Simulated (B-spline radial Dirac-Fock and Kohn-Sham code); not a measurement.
**Compton profile of Cf⁷⁵⁺**

System: Cf⁷⁵⁺, configuration 1s2 2s2 2p6 3s2 3p6 3d5.

Method: the impulse approximation on Dirac-Fock orbitals of the configuration average with a finite nucleus. Computed with a radial finite-basis atomic code. pz is in atomic units of momentum; subshell profiles are per electron, for a selection of subshells; open shells are spread over both j values by their weights.

```tsv
pz	J total	J 1s1/2	J 3p1/2	J 3d3/2	J 3d5/2
0	0.5364	0.00670	0.0292	0.0210	0.0217
1	0.5350	0.00669	0.0292	0.0210	0.0217
1.2	0.5344	0.00669	0.0292	0.0210	0.0217
1.4	0.5337	0.00669	0.0292	0.0210	0.0217
1.6	0.5329	0.00669	0.0292	0.0210	0.0217
1.8	0.5320	0.00669	0.0292	0.0210	0.0217
2	0.5309	0.00669	0.0292	0.0210	0.0217
2.5	0.5278	0.00669	0.0292	0.0210	0.0217
3	0.5241	0.00668	0.0292	0.0210	0.0217
4	0.5144	0.00667	0.0290	0.0210	0.0217
5	0.5020	0.00666	0.0287	0.0209	0.0217
7	0.4695	0.00662	0.0274	0.0208	0.0216
10	0.4059	0.00655	0.0236	0.0203	0.0209
15	0.2903	0.00637	0.0142	0.0174	0.0177
20	0.1997	0.00612	0.00631	0.0126	0.0124
30	0.1024	0.00551	0.00135	0.00459	0.00418
40	0.05732	0.00479	0.00116	0.00138	0.00116
60	0.02132	0.00337	0.000673	0.000138	0.000100
100	0.005475	0.00149	0.000114	3.98e-06	2.14e-06
```

J(0) = 0.5364. The 3p3/2 subshell gives the largest part, 24 %.

Mean momentum ⟨p⟩ by subshell (a.u.): 1s1/2 127, 2s1/2 45.2, 2p1/2 58.1, 2p3/2 44.9, 3s1/2 23.2, 3p1/2 27.4, 3p3/2 23.6, 3d3/2 28.1, 3d5/2 27.0.
